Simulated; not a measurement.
Reactions of C$_{3}$H$_{6}$SSi, SMILES `C=CC([SiH3])=S`.

Program: an electronic-structure code. Geometries: PBE0-D4/def2-TZVP. ΔE: electronic, gas phase. CCSD(T)/CBS adds triple-zeta CCSD(T) − MP2 to the extrapolated MP2 energy (def2 sets, frozen cores). This one scheme is used for every species. Elements past krypton have def2 core potentials. For Ge, In outer-core shells are correlated without core-valence functions, which leaves a few kJ/mol of doubt a bond. Scalar relativity is left out up to krypton. Each species was taken in one conformer, which may not be the lowest.

```csv
reaction,CCSD(T)/CBS(def2) (eV)
`C=CC([SiH3])=S` + `S[SiH2]Cl` → `[SiH3]S[SiH2]Cl` + `C=CC=S`,-0.83
`C=CC([SiH3])=S` + `[OH][In]([OH])[Cl]` → `[OH][In]([Cl])[O][SiH3]` + `C=CC=S`,-1.21
`C=CC([SiH3])=S` + `Cl[SiH2][NH][GeH3]` → `C=C[N]([GeH3])[SiH2]Cl` + `[SiH3]C=S`,0.38
`C=CC([SiH3])=S` + CH₃OH → `COC([SiH3])=S` + `C=C`,0.16
`C=CC([SiH3])=S` + `O[Si]1(O)CO1` → `O[Si]1(O[SiH3])CO1` + `C=CC=S`,-1.24
`C=CC([SiH3])=S` + `CC` → `CC[SiH3]` + `C=CC=S`,?
`C=CC([SiH3])=S` + `O[Si](F)(F)F` → `C=CO[Si](F)(F)F` + `[SiH3]C=S`,?
`C=CC([SiH3])=S` + `NBO` → `NBO[SiH3]` + `C=CC=S`,?
`C=CC([SiH3])=S` + `CCB(O)S` → `CCB(S)O[SiH3]` + `C=CC=S`,-1.07
```

Problem. Fill in the missing values. (Estimate.)

Solution. The program gave: `C=CC([SiH3])=S` + `CC` → `CC[SiH3]` + `C=CC=S`: -0.07 eV; `C=CC([SiH3])=S` + `O[Si](F)(F)F` → `C=CO[Si](F)(F)F` + `[SiH3]C=S`: +0.72 eV; `C=CC([SiH3])=S` + `NBO` → `NBO[SiH3]` + `C=CC=S`: -1.09 eV.

Largest T1 diagnostic: 0.017, for `C=CC([SiH3])=S`.

Wall times of runs on species here (6 to 15 atoms): PBE0-D4/def2-TZVP relaxation (22 runs), 2.7 s to 3.7 min each on 2 to 4 threads, plus one NVIDIA H100 GPU for 4 of the runs; PBE0-D4/def2-TZVP vibrational analysis (15 runs), 12 s to 4.5 min each on 2 to 4 threads. They ran on various AMD EPYC and Arm Neoverse processors (where recorded). Some hosts and some GPUs were shared, and the program was a development build.
